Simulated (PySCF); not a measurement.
acetylene (C₂H₂), singlet, at the geometry optimised at the base level. Base run: PBE0/6-31G, frequencies (PySCF).

Here is a job for PySCF.
```python
from pyscf import gto, scf, dft
from pyscf.hessian import thermo

mol = gto.Mole()
mol.atom = '''
    C     0.000000    0.000000    0.605227
    C    -0.000000   -0.000000   -0.605227
    H    -0.000000   -0.000000   -1.670287
    H     0.000000    0.000000    1.670287
'''
mol.basis = '6-31g'
mol.charge = 0
mol.spin = 0
mol.verbose = 3
mol.build()

mf = dft.RKS(mol)
mf.xc = 'pbe0'
mf.kernel()
hess = mf.Hessian().kernel()
freq = thermo.harmonic_analysis(mf.mol, hess)
print('frequencies / cm-1', freq['freq_wavenumber'].round(1))
th = thermo.thermo(mf, freq['freq_au'], 298.15, 101325)
thermo.dump_thermo(mf.mol, th)
```

Variants of this job, named by their change:

| change | lowest frequency (cm⁻¹, imaginary negative) | highest frequency (cm⁻¹) | ZPE (kcal/mol) | G - E (kcal/mol) | S (cal/mol/K) | symmetry number |
|---|---|---|---|---|---|---|
| base | 692 | 3580 | 17.31 | 5.42 | 47.7 | 2 |
| basis, same geometry = cc-pVDZ | (withheld) | (withheld) | (withheld) | (withheld) | (withheld) | 2 |
| geometry = optimised, then displaced by 0.05 Å | -290 | 3929 | 13.66 | 1.29 | 50.0 | 1 |
| temperature (K) = 200 | 692 | 3580 | 17.31 | 9.93 | 44.1 | 2 |
| basis, same geometry = STO-3G | (withheld) | (withheld) | (withheld) | (withheld) | (withheld) | 2 |
| rotations projected out = off | -1 | 3580 | 17.31 | 5.42 | 47.7 | 2 |
| grids.level = 5 | 692 | 3580 | 17.31 | 5.42 | 47.7 | 2 |
| grids.level = 1 | 689 | 3580 | 17.30 | 5.41 | 47.7 | 2 |
| pressure (Pa) = 1000 | 692 | 3580 | 17.31 | 2.68 | 56.8 | 2 |

Task: Fill in the missing entries.

Result: 
- basis, same geometry = cc-pVDZ, lowest frequency (cm⁻¹, imaginary negative): 594
- basis, same geometry = cc-pVDZ, highest frequency (cm⁻¹): 3623
- basis, same geometry = cc-pVDZ, ZPE (kcal/mol): 16.97
- basis, same geometry = cc-pVDZ, G - E (kcal/mol): 5.05
- basis, same geometry = cc-pVDZ, S (cal/mol/K): 48.1
- basis, same geometry = STO-3G, lowest frequency (cm⁻¹, imaginary negative): 639
- basis, same geometry = STO-3G, highest frequency (cm⁻¹): 3910
- basis, same geometry = STO-3G, ZPE (kcal/mol): 18.09
- basis, same geometry = STO-3G, G - E (kcal/mol): 6.18
- basis, same geometry = STO-3G, S (cal/mol/K): 47.9

Harmonic values, unscaled, for an ideal gas; the base geometry was optimised at the base level, and rows that don't name a geometry use it.
